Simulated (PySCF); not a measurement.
Electron correlation in Th⁴⁷⁺ (thorium, charge +47)

Starting occupation: [Kr] 4d7, 4d3/2 with m_j = -3/2, -1/2, +1/2, +3/2, 4d5/2 with m_j = +1/2, +3/2, +5/2. Calculation: PySCF 2.14, in an even-tempered Gaussian basis (16 s from 6.6 bohr⁻², ratio 2.8; 14 p from 8.5 bohr⁻², ratio 2.8; 9 d from 8.5 bohr⁻², ratio 2.8; 3 f from 35 bohr⁻², ratio 3); X2C-1e with screened-nucleus spin-orbit coupling, Gaussian nucleus. Frozen: [Ar] 3d10; 15 electrons correlated; the 90 highest virtual spinors left out.

MP2 pair energies summed by pair of shells (mhartree):

```tsv
pair	energy	share (%)
4d3/2-4p3/2	-57.62	17.6
4d5/2-4p3/2	-55.55	17.0
4d3/2-4d5/2	-52.78	16.2
4d3/2-4d3/2	-35.60	10.9
4p3/2-4p3/2	-21.29	6.5
4p1/2-4p3/2	-15.86	4.9
4d3/2-4s1/2	-14.35	4.4
4p3/2-4s1/2	-13.89	4.3
4d3/2-4p1/2	-13.48	4.1
4d5/2-4d5/2	-11.06	3.4
4d5/2-4p1/2	-10.44	3.2
4d5/2-4s1/2	-10.04	3.1
4p1/2-4s1/2	-6.89	2.1
4p1/2-4p1/2	-4.37	1.3
4s1/2-4s1/2	-3.33	1.0
```

Total MP2 correlation energy: -326.55 mhartree.

At this charge the one-electron X2C treatment keeps the bare 1/r₁₂, with no two-electron picture change or Breit term. The effect here is smaller than on the frozen 1s shell.

The PySCF run behind this took 2 s on one thread of Arm Neoverse N1. The host was shared with other jobs, which can slow a run. Work shared with other runs, such as the integrals, isn't counted.
